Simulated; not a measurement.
Ionisation ladder of promethium, from Pm VIII to Pm XVIII. Each ion is in the ground configuration listed by NIST, and IE = E(next ion) - E(this ion). All-electron calculation, scalar-relativistic Kohn-Sham, PBE, spin-polarised, spherical densities, finite nucleus; open shells are filled with parallel spins first (spin-orbit coupling, left out, can overturn this in heavy ions); Fermi nuclear charge, rms radius 4.962 fm. Program: a radial shooting solver on a logarithmic mesh with Libxc functionals.

species,configuration,E (hartree),"IE, Delta-SCF (eV)","IE, NIST (eV)",kind,error (eV)
Pm VIII,[Kr] 4d10 4f3 5s2 5p3,-10007.8774,116.38,116,theory,+0.4
Pm IX,[Kr] 4d10 4f3 5s2 5p2,-10003.6005,131.45,138,theory,-6.6
Pm X,[Kr] 4d10 4f3 5s2 5p1,-9998.7699,146.68,155,theory,-8.3
Pm XI,[Kr] 4d10 4f3 5s2,-9993.3795,169.41,174,theory,-4.6
Pm XII,[Kr] 4d10 4f2 5s2,-9987.1540,196.81,202,theory,-5.2
Pm XIII,[Kr] 4d10 4f1 5s2,-9979.9215,225.62,229,theory,-3.4
Pm XIV,[Kr] 4d10 5s2,-9971.6302,252.20,248,theory,+4.2
Pm XV,[Kr] 4d10 5s1,-9962.3621,272.41,269,theory,+3.4
Pm XVI,[Kr] 4d10,-9952.3512,432.85,430,theory,+2.8
Pm XVII,[Kr] 4d9,-9936.4443,466.34,462,theory,+4.3
Pm XVIII,[Kr] 4d8,-9919.3068,500.37,497,theory,+3.4

Reference values: NIST Atomic Spectra Database (exp. = measured, semi-emp. = semi-empirical, theory = theoretical value adopted there). The ionisation energy per charge of the ion left behind rises most, in proportion, at Pm XVI ([Kr] 4d10), from 18.161 to 27.053 eV. Open shells are spherical and high-spin; term and fine-structure splittings are not resolved. Spin-orbit splitting is averaged out at the scalar-relativistic level.

Timing: 12 timed runs behind this needed 0.17 to 2.9 s of wall time each (median 0.21 s), on one thread (processor not recorded).
